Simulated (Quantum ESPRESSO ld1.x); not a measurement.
Cm, configuration [Rn] 5f7 6d1 7s2. All-electron calculation, Dirac Kohn-Sham, PBE, spin-unpolarised, spherical densities, point nucleus; open shells are shared between the two j in proportion to 2j + 1. Program: ld1.x of Quantum ESPRESSO 7.5.

Normalised radial functions P(r) = r R(r) (large component), r in bohr:

r	6d5/2
0.0007199	0.0000
0.0009914	0.0000
0.001365	0.0000
0.00188	0.0000
0.002589	0.0001
0.003566	0.0002
0.004911	0.0004
0.006763	0.0009
0.009313	0.0021
0.01283	0.0048
0.01766	0.0105
0.02432	0.0216
0.0335	0.0413
0.04613	0.0706
0.06352	0.1021
0.08748	0.1127
0.1205	0.0676
0.1659	-0.0427
0.2285	-0.1478
0.3146	-0.1199
0.4333	0.0690
0.5967	0.2377
0.8217	0.1645
1.132	-0.1335
1.558	-0.4357
2.146	-0.5732
2.955	-0.5402
4.07	-0.4120
5.605	-0.2511
7.719	-0.1186
10.63	-0.0397

6d5/2: eigenvalue -1.805 eV, 3 radial nodes at r = 0.149, 0.392, 0.996 bohr, <r> = 3.33 bohr, 90 % of the charge inside 5.43 bohr.

The run behind this took 1.2 s of wall time on one thread (processor not recorded).
